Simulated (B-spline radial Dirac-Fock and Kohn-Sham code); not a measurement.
# Atomic radium: differential elastic cross section for electrons at 30 keV

Calculated with a radial B-spline solver, using relativistic (Dirac) partial waves in the static field of the Dirac-Fock atom with Furness-McCarthy exchange, without polarisation or absorption potentials.

Input file task.json (cfg lists n, l and occupation; rrms is the nuclear radius in fm):

```json
{"items": [{
  "Z": 88,
  "q": 0,
  "cfg": [[1, 0, 2], [2, 0, 2], [2, 1, 6], [3, 0, 2], [3, 1, 6], [3, 2, 10], [4, 0, 2], [4, 1, 6], [4, 2, 10], [4, 3, 14], [5, 0, 2], [5, 1, 6], [5, 2, 10], [6, 0, 2], [6, 1, 6], [7, 0, 2]],
  "A": 226,
  "rrms": 5.7211,
  "do": "elastic",
  "energies": [[30000, 0]],
  "theta": [0, 1, 2, 3, 5, 7, 10, 15, 20, 25, 30, 40, 50, 60, 70, 80, 90, 100, 110, 120, 130, 140, 150, 160, 170, 180]
}]}
```

Launch: `python xray2_run.py task.json out`

| θ (°) | dσ/dΩ (Å²/sr) | Sherman function |
| --- | --- | --- |
| 0 | 359 | 0.000 |
| 1 | 108 | 0.000 |
| 2 | 30.6 | 0.000 |
| 3 | 11.7 | 0.000 |
| 5 | 2.85 | 0.000 |
| 7 | 1.05 | 0.001 |
| 10 | 0.357 | 0.001 |
| 15 | 0.102 | -0.002 |
| 20 | 0.0436 | -0.006 |
| 25 | 0.0220 | -0.008 |
| 30 | 0.0122 | -0.003 |
| 40 | 0.00476 | 0.031 |
| 50 | 0.00231 | 0.086 |
| 60 | 0.00132 | 0.117 |
| 70 | 0.000856 | 0.082 |
| 80 | 0.000623 | -0.026 |
| 90 | 0.000500 | -0.169 |
| 100 | 0.000437 | -0.296 |
| 110 | 0.000407 | -0.374 |
| 120 | 0.000397 | -0.395 |
| 130 | 0.000397 | -0.369 |
| 140 | 0.000402 | -0.315 |
| 150 | 0.000409 | -0.244 |
| 160 | 0.000415 | -0.165 |
| 170 | 0.000419 | -0.083 |
| 180 | 0.000421 | 0.000 |

The total elastic cross section is 0.642 Å², the first transport cross section 0.0107 Å² and the second, weighted with (3/2) sin²θ, 0.0199 Å². The mean deflection is ⟨1 − cos θ⟩ = 0.0166, and 0.41 % of the collisions scatter beyond 90°.

On this grid of angles the cross section has a minimum near 120°.
